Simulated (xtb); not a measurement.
BrPb, charge +1, singlet, geometry from GFN2-xTB (such geometries of metal compounds can be far from the true shape).

xtb was given this input:
```
$ xtb mol.xyz --gfn 1 --chrg 1 --gbsa methanol --json

# file mol.xyz
2

Pb    -0.00000000    -0.00000000    -0.73931040
Br     0.00000000     0.00000000     1.73209864
```

What does this run give for the HOMO-LUMO gap, total energy, partial charges in atom order?


```json
{
 "HOMO-LUMO gap": "3.57 eV",
 "total_energy": "-5.1852 Eh",
 "partial_charges_in_atom_order": "Pb1 0.99, Br2 0.01"
}
```
